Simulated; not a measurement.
Input (BLYP/def2-TZVPD):

Input:
```yaml
crystal:
  periodic: [false, false, false]
  atoms:
    - {symbol: C, position_ang: [2.01962942, 0.03654930, -0.25219718]}
    - {symbol: C, position_ang: [0.84107937, -0.24744500, 0.00776197]}
    - {symbol: C, position_ang: [-0.56243470, -0.49639828, 0.27901808]}
    - {symbol: O, position_ang: [-1.41500704, 0.62914212, -0.10445646]}
    - {symbol: H, position_ang: [-0.75143795, -0.68065096, 1.34701849]}
    - {symbol: H, position_ang: [-0.94041737, -1.37362502, -0.26678270]}
    - {symbol: H, position_ang: [-0.77773291, 1.26490288, -0.45208132]}
basis:
  gaussian:
    orbitals: def2-TZVPD
hamiltonian:
  xc: {name: BLYP}
total_charge: -1
output: {forces: true}
```

End of the output:

```
WARN dft: RAYON_NUM_THREADS=4 ignored (pool sized by the plan → 4); use --threads N
Functional definition: BLYP
integrals: 0.06 GiB planned
859 factors; their error is unknown
mean field: 0.65 GiB planned
mean field evaluation 1: about -5197.5885 eV, gradient 5.2e1 eV
mean field evaluation 2: about -5105.9074 eV, gradient 1.3e2 eV
mean field evaluation 4: about -5204.3564 eV, gradient 2.1e1 eV
mean field evaluation 8: about -5205.1284 eV, gradient 4.7e-1 eV
mean field evaluation 16: about -5205.1021 eV, gradient 7.1e-4 eV
mean field -5205.10205977 eV, -191.2839725515 hartree, gradient 1.1e-5 eV, S^2 0.000000; 0 other end points of the search recorded, 0 dependent functions left out
the calculation of the forces begins
reference -5205.10238359 eV, -191.2839844517 hartree; 15, 15 occupied and 163, 163 virtual orbitals, 859 factors
Total energy: -5205.10238359 eV, -191.2839844517 hartree
Atom 0 at     2.019629     0.036549    -0.252197 Å, force     0.878062     0.205745    -0.191171 eV/Å
Atom 1 at     0.841079    -0.247445     0.007762 Å, force    -0.619355    -0.188102     0.153299 eV/Å
Atom 2 at    -0.562435    -0.496398     0.279018 Å, force     0.304469    -0.309928     0.097431 eV/Å
Atom 3 at    -1.415007     0.629142    -0.104456 Å, force    -0.714919     0.150409     0.019132 eV/Å
Atom 4 at    -0.751438    -0.680651     1.347018 Å, force    -0.056107    -0.053371     0.235359 eV/Å
Atom 5 at    -0.940417    -1.373625    -0.266783 Å, force    -0.096351    -0.200941    -0.108303 eV/Å
Atom 6 at    -0.777733     1.264903    -0.452081 Å, force     0.304201     0.396188    -0.205748 eV/Å
Dipole moment:    -1.327415    -0.121993     0.207827 e Å
```
